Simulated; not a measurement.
`BrBB1C=C1` + HBr → `BrB1C=C1` + `BBr` at 700 K and 1 bar (cleavage of the B–B bond).

Gas-phase electronic energies from the program, PBE0-D4/def2-TZVP geometries. CBS: MP2 limit from def2 TZ/QZ plus the TZ coupled-cluster correction, frozen cores. For Br outer-core shells are correlated without core-valence functions, which leaves a few kJ/mol of doubt a bond. Scalar relativity is left out up to krypton. Each species was taken in one conformer, which may not be the lowest.

```csv
species,CCSD(T)/CBS energy (Eh),H − E (kJ/mol),S (J/(mol·K))
`BrBB1C=C1`,-2700.77914,187.7,424.6
HBr,-2573.91920,36.5,223.7
`BrB1C=C1`,-2675.39517,138.0,353.2
`BBr`,-2599.32470,85.7,289.3
```

H − E and S are ideal-gas, rigid-rotor, harmonic terms from PBE0-D4/def2-TZVP, for one conformer and one mirror image of each species. 1 Eh = 2625.50 kJ/mol, R = 8.31446 J/(mol·K).

Q: By hand: ΔE, ΔH, ΔS and ΔG.

A: ΔE = (-2675.39517) + (-2599.32470) − (-2700.77914) − (-2573.91920) = -0.02153 Eh = -56.5 kJ/mol. Δ(H − E) = 138.0 + 85.7 − 187.7 − 36.5 = -0.5, so ΔH = -57.0 kJ/mol. ΔS = 353.2 + 289.3 − 424.6 − 223.7 = -5.8 J/(mol·K). ΔG = -57.0 − 700 × (-5.8)/1000 = -52.9 kJ/mol.

Q: By hand: the equilibrium constant, and the temperature at which ΔG would vanish if ΔH and ΔS stayed fixed.

A: log₁₀ K = −ΔG/(RT ln 10) = 3.9. ΔG = 0 at ΔH/ΔS = 9828 K, far beyond where these terms or the molecules hold.

The number of gas molecules stays the same, so ΔS is small and ΔH decides. A doubt of 5 kJ/mol in ΔE shifts log₁₀ K by 0.4 here. Other conformers and mirror images would add mixing entropy, several J/(mol·K) or more a flexible species. These are equilibria of isolated gas molecules and say nothing of rates. Largest T1 diagnostic: 0.012 (customary marks: 0.02 for closed shells, 0.045 for open ones).

Wall times of runs on species here (2 to 8 atoms): PBE0-D4/def2-TZVP relaxation (4 runs), 2.5 to 21 s each; PBE0-D4/def2-TZVP vibrational analysis (4 runs), 3.5 to 84 s each. They ran on 2 to 4 threads of various AMD EPYC, Arm Neoverse and Intel Xeon processors (where recorded). Some hosts were shared, and the program was a development build.
